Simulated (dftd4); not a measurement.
C4H11As, charge -1, doublet, at the geometry of the source list (a state made from the parent by changing its charge; the spin is typed, not shown lowest); D4 for pbe (dftd4).

Input for dftd4:
```
$ dftd4 mol.xyz --func pbe --charge -1 --json dftd4.json --noedisp --property

# file mol.xyz
16

C     -0.08740000     1.16880000     0.76160000
C      0.00820000    -0.09490000    -0.08360000
C     -0.10500000    -1.32450000     0.81330000
C     -1.10940000    -0.10710000    -1.12230000
As     1.77300000    -0.19690000    -1.06620000
H     -1.03760000     1.20090000     1.29690000
H     -0.02260000     2.05890000     0.13380000
H      0.71770000     1.20280000     1.49660000
H     -0.02570000    -2.24060000     0.22260000
H     -1.05540000    -1.33510000     1.34390000
H      0.69840000    -1.32720000     1.55240000
H     -1.06060000    -1.01630000    -1.72710000
H     -1.01950000     0.75420000    -1.78950000
H     -2.08880000    -0.06700000    -0.64170000
H      1.81890000     1.27520000    -1.36110000
H      2.59580000     0.04890000     0.17040000
```

What the program printed (banner, timings and long lists left out):

```
                    ____  _____ _____     ____  _  _
      -------------|  _ \|  ___|_   _|---|  _ \| || |------------
     |             | | | | |_    | | ___ | | | | || |_           |
     |             | |_| |  _|   | ||___|| |_| |__   _|          |
     |             |____/|_|     |_|     |____/   |_|            |
     |             ===================================           |
     |            E. Caldeweyher, S. Ehlert & S. Grimme          |
     |          Mulliken Center for Theoretical Chemistry        |
     |                    University of Bonn                     |
      -----------------------------------------------------------

Rational (Becke-Johnson) damping: pbe-D4-ATM
---------------------
  s6         1.0000
  s8         0.9595
  s9         1.0000
  a1         0.3857
  a2         4.8069
 alp        16.0000
--------------------

Atomic data, radii in Ångström:
------------------------------------------------------
   Z          R(cov)      r4/r2   hardness         EN
------------------------------------------------------
   6 C        1.0000     1.6431     0.4220     2.5500
  33 As       1.5333     2.6813     0.3724     2.1800
   1 H        0.4267     1.0622     0.4726     2.2000
------------------------------------------------------

Atomic reference systems (in atomic units):
----------------------------------------------------------------------------
   Z        #      CN     q+Z       C6(AA)   #      CN     q+Z       C6(AA)
----------------------------------------------------------------------------
   6 C      1  0.0000  6.0000      49.3833   2  0.9189  5.8288      52.1688
            3  1.9079  5.8579      35.6972   4  2.8312  5.7775      35.8445
            5  3.7487  5.7435      28.6317   6  2.9183  5.8956      32.2504
            7  0.8556  6.2103      25.6194
  33 As     1  0.0000 33.0000     264.7235   2  0.9681 32.9005     268.9819
            3  1.9376 32.8810     259.2479   4  2.9083 32.8977     239.8857
   1 H      1  0.0000  1.0000       7.6362   2  0.8942  1.0000       3.0374
----------------------------------------------------------------------------

Atomic properties (in atomic units):
----------------------------------------------------------------------------
     #    Z              CN          q      C6(AA)        C8(AA)   alpha(0)
----------------------------------------------------------------------------
     1    6 C        3.7967    -0.2940     29.7013      859.0142     7.8548
     2    6 C        3.8376    -0.0658     24.3343      703.7892     7.1044
     3    6 C        3.8212    -0.2938     29.6728      858.1901     7.8472
     4    6 C        3.8217    -0.2937     29.6693      858.0873     7.8466
     5   33 As       3.0250    -0.2024    243.1926    18731.3047    28.3336
     6    1 H        0.9244     0.0224      2.6975       32.6080     2.5684
     7    1 H        0.9244     0.0235      2.6811       32.4106     2.5606
     8    1 H        0.9244     0.0236      2.6790       32.3844     2.5596
     9    1 H        0.9242     0.0218      2.7055       32.7050     2.5722
    10    1 H        0.9247     0.0221      2.7020       32.6628     2.5706
    11    1 H        0.9243     0.0232      2.6854       32.4626     2.5627
    12    1 H        0.9241     0.0219      2.7053       32.7022     2.5721
    13    1 H        0.9241     0.0225      2.6959       32.5893     2.5677
    14    1 H        0.9243     0.0218      2.7056       32.7060     2.5723
    15    1 H        0.9715    -0.0264      3.5505       42.9201     2.9447
    16    1 H        0.9711    -0.0267      3.5553       42.9782     2.9467
----------------------------------------------------------------------------

Molecular properties (in atomic units):
----------------------------------------
 molecular C6                3046.0191
 molecular C8               98722.5986
----------------------------------------

Dispersion energy:      -1.6469144006223E-02 Eh

[Info] JSON dump of results written to 'dftd4.json'
```
